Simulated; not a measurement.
Values are calculated unless marked as measured or tabulated.
Task: The mean radii <r> (bohr) of the occupied orbitals of an atom or ion are listed with their occupations. Code: a radial shooting solver on a logarithmic mesh with Libxc functionals. Model: scalar-relativistic Kohn-Sham, r2SCAN, spin-polarised, spherical densities, finite nucleus; meta-GGA in the generalised Kohn-Sham scheme; Fermi nuclear charge, rms radius of each element as measured or else 0.836 A^(1/3) + 0.57 fm.

orbital  occ.      <r>
1s          2  0.01366
2s          2  0.05726
2p          6  0.05332
3s          2   0.1458
3p          6   0.1492
3d         10   0.1352
4s          2   0.2917
4p          6   0.3046

Name the element and its charge. Open shells, if any, are filled with parallel spins first.

Result: Z = 92, uranium, charge +56: U56+ in [Kr]. The 1s radius gives Z: for a bare nucleus <r> = (2 gamma + 1)/(2Z) with gamma = sqrt(1 - (Z/c)^2), 0.01349 bohr for Z = 92, and screening makes it slightly larger (0.01366 here). The occupations add up to 36, and the charge is Z minus that.

The run behind this took 0.16 s of wall time on one thread (processor not recorded).
